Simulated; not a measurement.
CH4AlFGe, SMILES `[F][Al]1[CH2][GeH2]1`, one more setting.

```yaml
crystal:
  periodic: [false, false, false]
  atoms:
    - {symbol: F, position_ang: [-1.359629, 1.039974, 2.596838]}
    - {symbol: Al, position_ang: [-0.708551, 0.446794, 1.209366]}
    - {symbol: C, position_ang: [0.871550, 0.436478, 0.127502]}
    - {symbol: Ge, position_ang: [-0.557987, -0.745714, -0.811216]}
    - {symbol: H, position_ang: [1.172079, 1.305962, -0.460516]}
    - {symbol: H, position_ang: [1.763142, -0.118291, 0.426889]}
    - {symbol: H, position_ang: [-0.964654, -0.206751, -2.194189]}
    - {symbol: H, position_ang: [-0.123849, -2.215453, -0.950574]}
basis:
  gaussian: {orbitals: "6-31G*"}
hamiltonian: {xc: {name: HF}}
correlation: {method: ccsd_t}
```

```sh
$ dft run in.yaml --threads 2 --pin off --events-out ev --progress --plain --max-ram 4352MiB
```

Shortened log:

```
Functional definition: HF
870 factors; integrals over basis functions are off by at most 5.4e-4 eV
mean field evaluation 1: about -66845.0833 eV, gradient 3.6e1 eV
mean field evaluation 2: about -66845.1172 eV, gradient 3.6e1 eV
mean field evaluation 4: about -66848.2518 eV, gradient 2.7e0 eV
mean field evaluation 8: about -66848.2996 eV, gradient 1.0e-3 eV
mean field -66848.29956189 eV, -2456.6296974944 hartree, gradient 3.7e-6 eV, S^2 0.000000; 0 other end points of the search recorded, 0 dependent functions left out
16 core orbitals not correlated: weight in the atoms' cores, before any rotation towards them, 1.000 or more for the frozen orbitals, at most 0.000 for the correlated occupied ones
reference -66848.29956189 eV, -2456.6296974944 hartree; 16, 16 occupied and 60, 60 virtual orbitals, 870 factors
second order -16.71874559 eV of doubles, -0.00000000 eV of singles
cycle   1  -16.53453682 eV  change    1.8e-1 eV  update   1.1e-1
cycle   2  -17.06914325 eV  change   -5.3e-1 eV  update   3.6e-2
cycle   3  -17.18255431 eV  change   -1.1e-1 eV  update   1.9e-2
cycle   4  -17.17265105 eV  change    9.9e-3 eV  update   4.4e-3
cycle   5  -17.17209683 eV  change    5.5e-4 eV  update   2.0e-3
cycle   6  -17.17237609 eV  change   -2.8e-4 eV  update   6.7e-4
cycle   7  -17.17212019 eV  change    2.6e-4 eV  update   2.8e-4
cycle   8  -17.17212122 eV  change   -1.0e-6 eV  update   1.2e-4
cycle   9  -17.17216384 eV  change   -4.3e-5 eV  update   5.4e-5
cycle  10  -17.17216521 eV  change   -1.4e-6 eV  update   2.0e-5
perturbative correction -0.45277940 eV, -0.0166393359 hartree
Total energy: -66865.92450649 eV, -2457.2774022622 hartree
```

Run time 2.9 s (2 threads of an INTEL XEON PLATINUM 8581C on a shared host); peak host memory 0.32 GiB.

Hardware for the timed runs behind this: 2 threads of Intel Xeon Platinum 8581C. The machines were shared, and the program was a development build.
